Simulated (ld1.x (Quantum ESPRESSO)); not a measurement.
Cutoff test, boron, TM

| Item | Value |
| --- | --- |
| Element | B (Z = 5) |
| Generator | ld1.x (Quantum ESPRESSO) 7.5 |
| Type | norm-conserving Troullier–Martins (Kleinman–Bylander form) |
| Functional | PBE |
| Relativity | scalar-relativistic |
| Frozen core | [He] |
| Valence charge | 3 |
| Reference configuration | 2s2 2p1 |
| Partial waves | 2s (bound): rc 1.70 bohr; 2p (bound): rc 3.35 bohr; 3d channel at 0.4 Ry: rc 3.20 bohr |
| Local potential | all-electron potential smoothed inside 2.45 bohr (lloc = -1) |
| Core correction | Bessel-smoothed model core inside 1.75 bohr |

The pseudo-atom Hamiltonian at the reference potential is diagonalised in spherical Bessel functions j_l(qr) that vanish at 20 bohr, with q² up to the cutoff. All-electron valence levels (Ry): 2s -0.6940, 2p -0.2651.

Question: How do the lowest levels (Ry) of each channel move with the cutoff, and are there ghosts?

Answer:

```
cutoff (Ry)     s #1     s #2     p #1    p #2    d #1    d #2    f #1  Σ f·Δε (mRy)
          8  -0.6650  -0.0101  -0.2487  0.0304  0.0662  0.1603  0.1130          74.6
         12  -0.6831  -0.0113  -0.2644  0.0295  0.0662  0.1603  0.1130          22.5
         18  -0.6922  -0.0120  -0.2650  0.0294  0.0662  0.1603  0.1130           3.8
         30  -0.6931  -0.0120  -0.2651  0.0294  0.0662  0.1603  0.1130           1.9
         40  -0.6937  -0.0121  -0.2651  0.0294  0.0662  0.1603  0.1130           0.7
         50  -0.6940  -0.0121  -0.2651  0.0294  0.0662  0.1603  0.1130           0.1
        400  -0.6940  -0.0121  -0.2651  0.0294  0.0662  0.1603  0.1130           0.0
```

Result: no extra level below or beside the all-electron valence levels (s, p, d, f tested); 10 mRy is reached at 18 Ry and 1 mRy at 40 Ry.

Its largest configuration-test error is +360 meV.

Run time: the run behind this needed 0.94 s on one thread (processor not recorded).
